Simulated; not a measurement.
Species: Am37+. Configuration: [Kr] 4d10 4f12.

All-electron calculation, non-relativistic Kohn-Sham, LB94 model potential, spin-polarised, spherical densities, point nucleus; open shells are filled with parallel spins first (spin-orbit coupling, left out, can overturn this in heavy ions); relativity is left out, which matters for an element this heavy. Program: a radial shooting solver on a logarithmic mesh with Libxc functionals.

Energy parts (eV):
| part | energy |
|---|---|
| kinetic | 735486.96 |
| electron-nucleus | -1668182.18 |
| Hartree | 208938.41 |
(The LB94 potential has no energy functional, so no total or exchange-correlation energy is given.)

Orbitals (lengths in bohr, moments of r in powers of bohr):
orbital  occ.  eigenvalue (eV)       <r^4>
1s up       1        -108907.1   2.869e-07
1s down     1        -108907.1   2.869e-07
2s up       1        -20071.77  0.00004454
2s down     1        -20071.91  0.00004454
2p up       3        -19492.94  0.00002751
2p down     3        -19493.04  0.00002751
3s up       1        -6032.610    0.001398
3s down     1        -6031.490    0.001396
3p up       3        -5746.204    0.001206
3p down     3        -5745.297    0.001204
3d up       5        -5210.510   0.0007607
3d down     5        -5210.082   0.0007596
4s up       1        -2399.986     0.02440
4s down     1        -2396.741     0.02444
4p up       3        -2265.260     0.02448
4p down     3        -2261.979     0.02453
4d up       5        -2014.663     0.02383
4d down     5        -2011.299     0.02389
4f up       7        -1670.833     0.02007
4f down     5        -1667.541     0.02012

The highest occupied level is 4f down at -1667.5 eV. Spin moment in Bohr magnetons: 2. The density falls to 0.001 e/bohr^3 at r = 1.02 bohr.

The run behind this took 0.17 s of wall time on one thread (processor not recorded).
